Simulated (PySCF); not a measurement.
Species: C2H9AsSi.
Bonds: C1–Si2, Si2–As3, As3–C4. Hydrogens: H5, H6, H7 on C1; H8, H9 on Si2; H10 on As3; H11, H12, H13 on C4.

Computed, not measured: PBE0-D3(BJ)/def2-SVP geometry optimisation, gas phase in PySCF.

(1) Give the optimised bond lengths and angles.

Results:

(1) 
| bond | length (pm) |
| --- | --- |
| C1–Si2 | 188.3 |
| Si2–As3 | 236.9 |
| As3–C4 | 198.2 |
| C1–H5, C1–H6, C1–H7 | 110.1 |
| Si2–H8, Si2–H9 | 149.8 |
| As3–H10 | 152.7 |
| C4–H11, C4–H12, C4–H13 | 109.9 |

Bonds in one row agree within 1 pm and their mean is given. A selection of angles:
| angle | degrees |
| --- | --- |
| Si2–C1–H5 | 110.8 |
| Si2–C1–H7 | 110.5 |
| H5–C1–H6 | 108.0 |
| C1–Si2–As3 | 108.9 |
| C1–Si2–H8 | 109.9 |
| As3–Si2–H8 | 111.0 |
| As3–Si2–H9 | 108.3 |
| H8–Si2–H9 | 108.2 |
| Si2–As3–C4 | 96.0 |
| Si2–As3–H10 | 92.6 |
| C4–As3–H10 | 96.1 |
| As3–C4–H11 | 108.7 |
| As3–C4–H12 | 112.9 |
| As3–C4–H13 | 108.5 |
| H11–C4–H12 | 109.3 |
| H11–C4–H13 | 108.2 |

Torsions: C1–Si2–As3–C4 75° (synclinal). The mirror-image conformer, all signs reversed, is as good.

Si2 (SiH2 silicon) is tetrahedral (angles from 108.2° to 111.0°). As3 (arsenic bonded to C, Si and H) is pyramidal (angles 96.1°, 96.0° and 92.6°, sum 284.7°, 0.98 Å off the plane of its three neighbours).

Point group: C1 (no symmetry element, even within 0.4 Å). Not checked by PBE0-D3(BJ)/def2-SVP frequencies. One conformer, not necessarily the lowest.

The PBE0-D3(BJ)/def2-SVP geometry optimisation behind this (13 atoms in its input) took 41 s of wall time on one thread of Arm Neoverse V1, with a peak memory of 0.52 GiB. The host was shared with other jobs, which can slow a run.
